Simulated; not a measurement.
Reactions of AsBH₄, SMILES `B[AsH2]`.

Program: an electronic-structure code. Geometries: PBE0-D4/def2-TZVP. ΔE: electronic, gas phase. CCSD(T)/CBS is the MP2 limit (def2-TZVPP, def2-QZVPP) plus CCSD(T) − MP2 in def2-TZVPP, frozen cores. This one scheme is used for every species. DFT in def2-TZVPP. For As, Ge, Se outer-core shells are correlated without core-valence functions, which leaves a few kJ/mol of doubt a bond. Scalar relativity is left out up to krypton. One conformer a species, not always the lowest.

```csv
reaction,PBE-D4 (kJ/mol),PBE0-D4 (kJ/mol),ωB97X-V (kJ/mol)
`B[AsH2]` + CH₃OH → `CO[AsH2]` + BH₃,60,61,45
`B[AsH2]` + `[SiH3]Cl` → `B[SiH2]Cl` + arsine,41,42,41
`B[AsH2]` + `F[B]([AlH2])[SiH3]` → `F[B]([SiH3])[AlH][AsH2]` + BH₃,-37,-40,-37
`B[AsH2]` + `C#CC[SiH2]C` → `BC#C` + `C[SiH2]C[AsH2]`,-16,-14,-17
`B[AsH2]` + `C[SeH]` → `C[Se][AsH2]` + BH₃,-2,-4,-5
`B[AsH2]` + `N[Si]1(Cl)C=C1O` → `B[AsH]N` + `OC1=C[SiH]1Cl`,104,113,114
`B[AsH2]` + `NC(=O)S` → `BNC(=O)S` + arsine,-101,-101,-105
`B[AsH2]` + `CS[S][GeH3]` → `[GeH3][S]S[AsH2]` + `BC`,-44,-43,-41
`B[AsH2]` + `OC(F)Cl` → `BOC(F)Cl` + arsine,-95,-96,-104
`B[AsH2]` + silanol → `[SiH3]O[AsH2]` + BH₃,67,66,51
```

Task: Give the CCSD(T)/CBS values in the same order. (An estimate is asked.)

Result: Computed: 55, 47, -40, -20, -5, 116, -103, -39, -101, 60 kJ/mol.

Largest T1 diagnostic: 0.016, for `BNC(=O)S`.

Wall times of runs on species here (4 to 13 atoms): PBE-D4/def2-TZVPP single point (26 runs), 0.35 to 12 s each; PBE0-D4/def2-TZVP vibrational analysis (22 runs), 3.5 s to 5.1 min each. They ran on 2 to 4 threads of various AMD EPYC, Arm Neoverse and Intel Xeon processors (where recorded). Some hosts were shared, so the times are rough. The program was a development build.
